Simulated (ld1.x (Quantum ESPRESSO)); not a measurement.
## PBEsol ultrasoft dataset for Pa, scalar-relativistic all-electron reference.

ld1.x (Quantum ESPRESSO) 7.5 input, shortened:

```
&input
   title='Pa', zed=91., rel=1, dft='PBESOL', iswitch=3,
   config='[Rn] 5f2 6d1 7s2 7p0'
 /
 &inputp
   pseudotype=3, tm=.true., lloc=-1, rcloc=1.45,
   nlcc=.false.
 /
8
6S  1  0   2.00   0.00  1.90  2.15  0.0
7S  2  0   2.00   0.00  1.90  2.15  0.0
6P  2  1   6.00   0.00  2.75  3.60  0.0
7P  3  1   0.00   0.00  2.75  3.60  0.0
6D  3  2   1.00   0.00  3.15  3.35  0.0
6D  3  2   0.00   0.60  3.15  3.35  0.0
5F  4  3   2.00   0.00  1.75  1.90  0.0
5F  4  3   0.00   1.40  1.75  1.90  0.0
 &test
   configts(1)='5f2 6s2 6p6 6d1 7s2 7p0'
 /
```

Poles of the logarithmic derivatives, all-electron (AE) and pseudo (PS). s: poles at -3.4, 0.7 (AE) and 1.0, 4.4 (PS) Ry. p: poles at -1.6, 1.8 (AE) and -1.7, 4.7 (PS) Ry. d: poles at 0.2, 3.5 (AE) and 0.3 (PS) Ry. f: poles at -0.1, 2.2 (AE) and -0.2, 2.7 (PS) Ry. Test radius 3.89 bohr.

- Configuration tests: test run stopped at test 2 of 7 (negative rho)
- Lowest eigenvalue of the overlap operator: -1.81 (d channel); it is negative, so in a basis up to 400 Ry S is not positive definite and the file is unfit for use

A Bessel basis up to 400 Ry misses an occupied level by 1.05 Ry, so cutoffs and ghosts were not judged. Its overlap operator is not positive definite in a basis up to 400 Ry (lowest eigenvalue p -0.97, d -1.81), so the file is unfit for use: the generalised eigenproblem breaks down once the basis is large enough, and its test numbers describe a broken file. The potential misses its own reference levels by up to 1.4 eV, so it is not fit for use.

The calculation behind this needed 1.9 s on one thread (processor not recorded).
